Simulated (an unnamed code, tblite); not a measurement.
Removing and adding an electron: MnN tetracyanoporphyrin (C24H8MnN9). Charge 0, multiplicity 1. Geometry: r2SCAN-D4/def2-SVP. The unnamed code, gas phase; energy differences of separate SCF runs; the oxidised species was run as a doublet alone; the reduced species was run as a doublet alone.

```xyz
42

N     2.531    1.996   -5.087
C     2.041    1.608   -4.103
C     1.442    1.131   -2.898
C     2.269    0.950   -1.783
C     3.688    1.196   -1.799
C     4.141    0.903   -0.547
C     2.992    0.484    0.212
N     1.851    0.505   -0.553
C     3.054    0.090    1.554
C     4.326    0.135    2.204
N     5.364    0.169    2.734
C     1.955   -0.357    2.298
C     2.047   -0.795    3.666
C     0.786   -1.155    4.039
C    -0.054   -0.931    2.892
N     0.669   -0.452    1.826
C    -1.430   -1.191    2.880
C    -2.027   -1.680    4.082
N    -2.514   -2.080    5.062
C    -2.257   -1.016    1.762
C    -3.662   -1.327    1.759
C    -4.116   -1.034    0.507
C    -2.979   -0.550   -0.232
N    -1.842   -0.550    0.539
C    -3.043   -0.150   -1.573
C    -4.312   -0.206   -2.226
N    -5.347   -0.253   -2.760
C    -1.941    0.288   -2.319
C    -2.021    0.658   -3.708
C    -0.760    1.018   -4.081
C     0.067    0.862   -2.912
N    -0.660    0.406   -1.840
H     4.249    1.541   -2.666
H     5.158    0.955   -0.158
H     2.967   -0.823    4.249
H     0.441   -1.544    4.996
H    -4.213   -1.723    2.611
H    -5.122   -1.138    0.102
H    -2.930    0.633   -4.307
H    -0.404    1.354   -5.054
Mn   -0.067    0.342    0.104
N    -0.339    1.731    0.528
```

The xTB rows come from tblite. HSE06 is defined as in plane-wave codes, on full-range PBE exchange. Single mean-field runs in def2-SVP are fitted with def2-universal-jkfit. HOMO above LUMO, or a gap near zero within one spin, warns that the state may not be the lowest or that an electron is smeared out.

```
              level  −HOMO (eV)  vertical IE (eV)  −LUMO (eV)  vertical EA (eV)  HOMO–LUMO gap (eV)  IE − EA (eV)                                                                                                                          remarks
           GFN1-xTB       11.74             13.39       10.19              8.57                1.55          4.82                                                                                                                                –
           GFN2-xTB       10.37             12.79        9.78              8.12                0.59          4.67                                                                                                                                –
    PBE-D4/def2-SVP        5.48              7.89        4.46                 –                1.01             –                                              gap within one spin near zero (+1 doublet), restricted SCF unstable in HF (singlet)
 r2SCAN-D4/def2-SVP        6.13              8.18        4.57              3.02                1.56          5.16                                              gap within one spin near zero (+1 doublet), restricted SCF unstable in HF (singlet)
   PBE0-D4/def2-SVP        7.06              8.19        4.06              3.00                3.00          5.19                                                                                          restricted SCF unstable in HF (singlet)
r2SCAN0-D4/def2-SVP        7.19              8.17        4.13              3.13                3.06          5.04  restricted SCF unstable in HF (singlet), spin-contaminated (⟨S²⟩ 0.95) (-1 doublet), spin-contaminated (⟨S²⟩ 1.02) (+1 doublet)
  HSE06-D4/def2-SVP        6.74              8.20        4.37              2.99                2.37          5.21                                                                                          restricted SCF unstable in HF (singlet)
```

Run but left out: BHLYP-D4/def2-SVP (singlet: restricted singlet, unstable in another Hartree–Fock run and untested here); PBE-D4/def2-SVP (charge -1 doublet: an occupied level 0.00 eV above an empty one).   Raw xTB energy differences between charge states are shifted by several eV; the methods need an empirical correction for them. Sets without diffuse functions give affinities that are too small.

Time and hardware: 20 timed runs behind this (inputs of 42 atoms), on 1 to 2 threads of AMD EPYC 7R13, plus one NVIDIA H100 GPU for 14 of the runs. Among them: PBE-D4/def2-SVP single point in the unnamed code (2 runs), 4.9 to 11 s each on one NVIDIA H100 GPU, with 2 threads; r2SCAN-D4/def2-SVP single point in the unnamed code (3 runs), 6.5 to 14 s each on one NVIDIA H100 GPU, with 2 threads; PBE0-D4/def2-SVP single point in the unnamed code (3 runs), 3.9 to 11 s each on one NVIDIA H100 GPU, with 2 threads; r2SCAN0-D4/def2-SVP single point in the unnamed code (3 runs), 5 to 15 s each on one NVIDIA H100 GPU, with 2 threads. The times give a sense of scale, and aren't a controlled comparison. The hosts and some GPUs were shared with other jobs. The unnamed code was a development build.
